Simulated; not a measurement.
Species: the silver ion Ag2+. Configuration: [Kr] 4d(up 4.75, down 4.25) (fractional occupations, a model configuration). All-electron calculation, scalar-relativistic Kohn-Sham, PBE, spin-polarised, spherical densities, finite nucleus; Fermi nuclear charge, rms radius 4.5454 fm. Program: a radial shooting solver on a logarithmic mesh with Libxc functionals.

Normalised radial functions P(r) = r R(r), r in bohr:

r,3d down,4s up,4s down
0.001065,0.0000,0.0493,0.0493
0.001588,0.0000,0.0699,0.0699
0.00237,0.0000,0.0979,0.0979
0.003507,0.0001,0.1334,0.1335
0.005232,0.0004,0.1775,0.1776
0.007805,0.0013,0.2248,0.2249
0.01164,0.0041,0.2624,0.2625
0.01737,0.0120,0.2641,0.2642
0.02571,0.0338,0.1929,0.1930
0.03835,0.0917,0.0116,0.0116
0.05721,0.2299,-0.2549,-0.2551
0.08535,0.5139,-0.4420,-0.4423
0.1273,0.9788,-0.2705,-0.2706
0.1899,1.5003,0.3083,0.3085
0.2811,1.7269,0.6821,0.6825
0.4194,1.3746,0.1163,0.1161
0.6256,0.6686,-0.9402,-0.9408
0.9333,0.1690,-1.1708,-1.1707
1.392,0.0174,-0.5700,-0.5697
2.061,0.0006,-0.1218,-0.1218
3.074,0.0000,-0.0088,-0.0088
4.586,0.0000,-0.0001,-0.0001

3d down: eigenvalue -381.20 eV, 0 radial nodes, <r> = 0.346 bohr, 90 % of the charge inside 0.547 bohr. 4s up: eigenvalue -117.78 eV, 3 radial nodes at r = 0.0391, 0.157, 0.438 bohr, <r> = 0.910 bohr, 90 % of the charge inside 1.32 bohr. 4s down: eigenvalue -117.40 eV, 3 radial nodes at r = 0.0391, 0.157, 0.438 bohr, <r> = 0.910 bohr, 90 % of the charge inside 1.32 bohr.

Time and hardware: the calculation behind this took 0.19 s of wall time on one thread (processor not recorded).
